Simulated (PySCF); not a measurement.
# Deuteron quadrupole couplings in `CCOC(=O)c1cccc(F)c1`

C9H9FO2.
Z-matrix (Å and degrees, PBE0-D3(BJ)/def2-SVP geometry), rows numbered from 1:
```
C 
C   1  1.5063
O   2  1.4254  1  107.97
C   3  1.3355  2  116.39  1   179.14
O   4  1.2054  3  123.42  2     0.46
C   4  1.4896  3  112.37  2  -179.58
C   6  1.3982  4  118.04  3  -179.07
C   7  1.3916  6  119.75  4  -179.90
C   8  1.3943  7  120.42  6     0.11
C   9  1.3909  8  118.90  7    -0.05
F  10  1.3316  9  119.14  8   179.91
C  10  1.3869  9  121.85  8    -0.05
H   1  1.1000  2  110.96  3    60.46
H   1  1.1000  2  110.91  3   -59.91
H   1  1.0996  2  110.08  3  -179.69
H   2  1.1020  1  112.14  3  -119.97
H   2  1.1019  1  112.16  3   119.99
H   7  1.0912  6  118.49  4     0.09
H   8  1.0922  7  120.07  6  -179.94
H   9  1.0917  8  121.88  7   179.93
H  12  1.0898  6  121.08  4    -0.13
```

Level: PBE0/pcSseg-1 (PySCF, non-relativistic); Q(2H) = 0.00286 b; rigid geometry, the same for H and D, with no vibrational averaging.

**Question.** Rank these positions by the coupling χzz of a deuteron there, largest first.
A. H18 (aromatic hydrogen)
B. H13 (methyl hydrogen)
C. H16 (methylene hydrogen)

**Answer.** A (201 kHz), B (195 kHz), C (185 kHz).

**Question.** What are Vzz, η and χzz (234.96 MHz × Q × Vzz) at all hydrogens?

**Answer.** 
```csv
atom,bonded to,bond length (Å),Vzz (au),η,χzz (kHz)
H13,C1,1.100,0.2909,0.03,195
H14,C1,1.100,0.2908,0.03,195
H15,C1,1.100,0.2925,0.03,197
H16,C2,1.102,0.2757,0.10,185
H17,C2,1.102,0.2756,0.10,185
H18,C7,1.091,0.2997,0.04,201
H19,C8,1.092,0.3029,0.06,204
H20,C9,1.092,0.3043,0.07,204
H21,C12,1.090,0.3041,0.05,204
```

**Question.** How does χzz go with the bond length over the 9 C–H bonds?

**Answer.** A straight-line fit has a slope of -13.3 kHz for each 0.01 Å, with a correlation coefficient of -0.90, over lengths from 1.090 to 1.102 Å. The longer bonds have the smaller couplings here.

**Question.** A static deuteron (I = 1) shows a doublet split by (3/2)χ, (3/4)χ(1 + η) and (3/4)χ(1 − η) with the field along z, y and x of the gradient. What are these for H13?

**Answer.** With |χ| = 195.5 kHz and η = 0.029: 293, 151 and 142 kHz, to first order and without motion.

The structure is a single PBE0-D3(BJ)/def2-SVP conformer in the gas phase; no vibrational or solvent corrections. A larger basis could move these couplings by a tenth or more.

These values come from a run that also computed NMR shieldings. The run took 69 s wall, 2.7 min CPU on 2 threads of an AMD EPYC, shared host, and the process peaked at 2.0 GiB of memory.
